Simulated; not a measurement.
A made-up structure of C₂H₅BO, closed shell:

| atom | x (Å) | y (Å) | z (Å) |
| --- | --- | --- | --- |
| B1 | 0.5301 | 0.0398 | -0.3979 |
| C2 | -0.2898 | 0.9243 | -1.3063 |
| C3 | -0.0459 | -0.4311 | 0.7233 |
| O4 | 0.5865 | -1.2206 | 1.5968 |
| H5 | 0.1034 | 1.3279 | -2.2041 |
| H6 | -1.2904 | 1.1488 | -1.0379 |
| H7 | 1.6214 | -0.2629 | -0.5977 |
| H8 | -1.0773 | -0.1784 | 0.9659 |
| H9 | 0.0042 | -1.4464 | 2.3273 |

It is relaxed with PBE-D4/def2-SVP and then PBE0-D4/def2-TZVP. Atoms count as bonded within 1.22 times the sum of their covalent radii (H–H: 0.88 Å). The end point is not checked to be a true minimum.

(1) Does its bonding change? (A judgement: the text doesn't fix the answer.)

Results:

(1) By the calculation: No: no bond forms or breaks.

Where it ends: The first stage lowers the energy by 0.79 eV in 8 steps. It ends as C₂H₅BO ([CH2][BH][CH][OH]):
| atom | x (Å) | y (Å) | z (Å) |
| --- | --- | --- | --- |
| B1 | 0.6549 | 0.0484 | -0.4896 |
| C2 | -0.2586 | 0.8867 | -1.2654 |
| C3 | -0.0425 | -0.4456 | 0.7448 |
| O4 | 0.4971 | -1.2238 | 1.6580 |
| H5 | -0.0155 | 1.3753 | -2.2067 |
| H6 | -1.2794 | 1.0835 | -0.9394 |
| H7 | 1.7881 | -0.2328 | -0.7501 |
| H8 | -1.0809 | -0.1654 | 0.9472 |
| H9 | -0.1209 | -1.4249 | 2.3705 |

Labels in which every atom is bracketed show which atoms are joined, not bond orders.

For scale, one of the runs: PBE0-D4/def2-TZVP relaxation, 154 basis functions, launched by `dft run in.yaml --threads 2 --pin off --events-out ev --progress --plain --max-ram 4352MiB`. Hardware: 2 CPU threads of an Arm Neoverse V1, shared host. Wall time about 24 s.
